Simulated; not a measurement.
All-electron atom: Zn II in [Ar] 3d10 4s1. Calculated with a radial shooting solver on a logarithmic mesh with Libxc functionals: Dirac Kohn-Sham, LDA (Slater exchange, VWN5 correlation), spin-unpolarised, spherical densities, finite nucleus; Fermi nuclear charge, rms radius 3.9283 fm.

X-ray form factor f0, the Fourier transform of the density (f0(0) = 29):

| sin(theta)/lambda (1/angstrom) | f0 (electrons) |
|---|---|
| 0.05 | 28.598 |
| 0.1 | 27.503 |
| 0.15 | 25.967 |
| 0.2 | 24.224 |
| 0.25 | 22.429 |
| 0.3 | 20.662 |
| 0.4 | 17.370 |
| 0.5 | 14.543 |
| 0.6 | 12.252 |
| 0.8 | 9.149 |
| 1 | 7.445 |
| 1.25 | 6.272 |
| 1.5 | 5.463 |
| 2 | 4.052 |

Time and hardware: the run behind this took 0.11 s of wall time on one thread (processor not recorded).
